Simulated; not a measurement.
C2H7AlSi, SMILES `[CH2]1[AlH][CH2][SiH2]1`. Charge 0, multiplicity 1.

```xyz
11

C    -0.6277    1.2263   -0.2903
Al   -1.3772   -0.5596    0.0580
C     0.4297   -1.3389    0.0712
Si    1.0312    0.4498    0.1760
H    -0.9528    2.1194    0.2431
H    -0.6633    1.4505   -1.3645
H    -2.8388   -1.1257    0.3160
H     0.6633   -1.7693   -0.9116
H     0.7651   -2.0472    0.8286
H     1.3900    0.7960    1.5818
H     2.1804    0.7987   -0.7083
```

**Question.** What are the harmonic wavenumbers in cm⁻¹ at PBE0-D4/def2-TZVP (finite differences of forces, unscaled)? (Best estimate.)

**Answer.** The calculation gave: 85, 315, 339, 373, 473, 555, 560, 587, 612, 676, 699, 741, 839, 871, 884, 888, 905, 951, 1356, 1373, 1910, 2189, 2196, 3048, 3051, 3144, 3146.

**Question.** Is this a minimum?

**Answer.** Yes, all 27 modes are real.

**Question.** Give the ideal-gas thermochemistry at 298.15 K and 1 bar (rigid rotor, harmonic oscillator; point group Cs, symmetry number 1).

**Answer.** Zero-point energy 196.0 kJ/mol; H(298) − E = 215.1 kJ/mol; entropy 321.8 J/(mol·K), of which translation 164.4, rotation 107.6, vibration 49.8; G(298) − E = 119.1 kJ/mol. Modes under 100 cm⁻¹ are hindered rotations or soft bends, so the harmonic entropy is rough.

**Question.** And at 400, 500, 600, 800 and 1000 K?

**Answer.** 
| T (K) | H − E (kJ/mol) | S (J/mol/K) | G − E (kJ/mol) |
| --- | --- | --- | --- |
| 400 | 227.6 | 357.7 | 84.5 |
| 500 | 242.1 | 390.0 | 47.1 |
| 600 | 258.2 | 419.3 | 6.6 |
| 800 | 294.0 | 470.7 | -82.5 |
| 1000 | 333.5 | 514.6 | -181.2 |

Wall-clock times of runs on this molecule (11 atoms): PBE0-D4/def2-TZVP relaxation, 17 s; PBE0-D4/def2-TZVP vibrational analysis, 2.1 min. They ran on 4 threads (processor not recorded). The program was a development build.
